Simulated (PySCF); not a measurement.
**Stationary points of IThN**

All numbers come from PySCF, B3LYP, basis Th Stuttgart RSC 1997 with ECP60, N def2-SVP, I def2-SVP with ECP28 (scalar-relativistic core potentials, no spin–orbit coupling, density fitting).

Relaxations began from a few typed shapes. The search is not exhaustive: other isomers or separated fragments can lie lower, and high-lying points may rest on an excited occupation.

(1) Which is the lowest minimum found?
A. singlet Cs: Th–I 3.076 Å, Th–N 1.810 Å; I–Th–N 121.7°
B. singlet C∞v: Th–I 3.151 Å, Th–N 1.804 Å; I–Th–N 180.0°

## Answers

(1) A. The others lie at 19.0 (singlet C∞v, a saddle point) kJ/mol above it.

Formally Th is in oxidation state +4, with 0 electrons left for the f, d and s shells; the Mulliken f population is 0.84.

For the lowest minimum: no spin–orbit coupling is included, which matters more the heavier the element.

Of two timed runs behind this (inputs of 3 atoms), the shorter needed 47 s of wall time and the longer 85 s, on 4 threads (processor not recorded).
